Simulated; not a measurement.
Values are calculated unless marked as measured or tabulated.
No60+, configuration [Kr] 4d6. Level of theory: scalar-relativistic Kohn-Sham, r2SCAN, spin-polarised, spherical densities, finite nucleus; open shells are filled with parallel spins first (spin-orbit coupling, left out, can overturn this in heavy ions); meta-GGA in the generalised Kohn-Sham scheme; Fermi nuclear charge, rms radius 5.9 fm (estimated from 0.836 A^(1/3) + 0.57 fm) (a radial shooting solver on a logarithmic mesh with Libxc functionals).

Unscreened Slater integrals over Kohn-Sham orbitals (eV). They are taken over the spin-up orbitals.

\begin{tabular}{lr}
integral & value \\ \hline
F0(4d,4d) & 90.840 \\
F2(4d,4d) & 46.107 \\
F4(4d,4d) & 31.467 \\
F0(4d,4p) & 90.503 \\
F2(4d,4p) & 46.083 \\
G1(4d,4p) & 57.119 \\
G3(4d,4p) & 36.687 \\
F0(4d,4s) & 93.352 \\
G2(4d,4s) & 46.339 \\
F0(4p,4p) & 90.469 \\
F2(4p,4p) & 46.806 \\
F0(4p,4s) & 93.219 \\
G1(4p,4s) & 61.624 \\
F0(4s,4s) & 96.409 \\
\end{tabular}

Derived for the open shells (J is the average intra-shell exchange parameter used in DFT+U). 4d: Racah B = F2/49 - 5 F4/441 = 0.5842 eV, C = 35 F4/441 = 2.497 eV, C/B = 4.28, F4/F2 = 0.682, J = (F2 + F4)/14 = 5.541 eV.

The run behind this needed 0.17 s on one thread (processor not recorded).
